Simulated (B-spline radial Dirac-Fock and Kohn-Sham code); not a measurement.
Hs⁴⁺: L2-M23M23 lines in intermediate coupling

System: hassium as Hs⁴⁺, [Rn] 5f14 6d4 (predicted ground configuration).

Model: Dirac-Fock (average of configuration) total-energy differences with a finite nucleus, the Breit interaction including its frequency dependence, and self-energy and vacuum-polarisation corrections. Program: a B-spline atomic structure program. The two-hole levels come from diagonalising the Coulomb interaction among the jj configurations; intensities are independent-particle Coulomb rates. Kinetic energies are from the vacuum level. No correlation. Open outer shells are spectators and are not coupled to the holes.

```
kinetic energy (eV)  J  leading jj holes (weight)  leading LS term (weight)
            15901.3  0                M2M2 (1.00)                ³P0 (0.66)
            18030.0  2                M2M3 (1.00)                ¹D2 (0.67)
            18044.2  1                M2M3 (1.00)                ³P1 (1.00)
            20123.3  0                M3M3 (1.00)                ¹S0 (0.66)
            20153.2  2                M3M3 (1.00)                ³P2 (0.67)
```

The intensity is shared as follows: 18030.0 eV 45.0 %, 15901.3 eV 33.4 %, 18044.2 eV 20.9 %, 20153.2 eV 0.4 %, 20123.3 eV 0.3 %.

The strongest line, by its leading LS label ¹D2, lies at 18030.0 eV. The mean weight of the leading component is 1.00 in jj and 0.73 in LS coupling, so jj labels describe these levels better.

Values without a named source are computed, but for edge energies of neutral atoms, which are taken from tables.
